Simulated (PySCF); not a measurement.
Input for PySCF:
```python
from pyscf import gto, scf, dft

mol = gto.M(
    atom='''
S    -0.80955851   -0.03765018    0.59460666
S     0.80955851    0.03765018   -0.59460666
H    -1.71863123   -0.08126760   -0.40514565
H     1.71863123    0.08126760    0.40514566
''',
    basis='6-31g',
    charge=1,
    spin=1,
    verbose=4,
)

mf = dft.UKS(mol)
mf.xc = 'scan'
mf.kernel()
```

Estimate the total energy that SCAN/6-31G (PySCF) returns for this input.

-797.1918 Eh

Predict the HOMO energy from SCAN/6-31G.

-13.57 eV

These values belong to the state on which the SCF converged, which isn't shown to be the lowest.
